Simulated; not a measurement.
Charge is removed step by step from the 4d5/2 level of neutral livermorium, starting from [Kr] 4d(3/2: 4, 5/2: 6) 4f14 5s2 5p6 5d10 5f14 6s2 6p6 6d10 7s2 7p4. Method: Dirac Kohn-Sham, LDA (Slater exchange, Perdew-Wang correlation), spin-unpolarised, spherical densities, finite nucleus; open shells fill j = l - 1/2 first; Fermi nuclear charge, rms radius 6.12 fm (estimated from 0.836 A^(1/3) + 0.57 fm); computed with a radial shooting solver on a logarithmic mesh with Libxc functionals.

removed (e)  E - E(0) (eV)  eigenvalue (eV)  E minus straight line (eV)
0                    0.000          -1710.2                       0.000
0.1                 171.26          -1715.0                      -2.165
0.2                 342.99          -1719.7                      -3.856
0.3                 515.20          -1724.5                      -5.069
0.4                 687.89          -1729.3                      -5.803
0.5                 861.06          -1734.1                      -6.055
0.6                 1034.7          -1739.0                      -5.822
0.7                 1208.9          -1743.9                      -5.102
0.8                 1383.5          -1748.8                      -3.893
0.9                 1558.6          -1753.7                      -2.193
1                   1734.2          -1758.6                       0.000

Removing the whole electron costs 1734.2 eV by Delta-SCF, against 1710.2 eV from minus the eigenvalue at the starting occupation. Slater's transition state (half an electron removed) gives 1734.1 eV. Integrating minus the eigenvalue over the occupation (Janak's theorem) gives 1734.2 eV. The mean slope of the eigenvalue, de/dn, is 48.4 eV per electron.

Cost: 11 timed runs behind this took 0.22 to 0.24 s of wall time each (median 0.23 s), on one thread (processor not recorded).
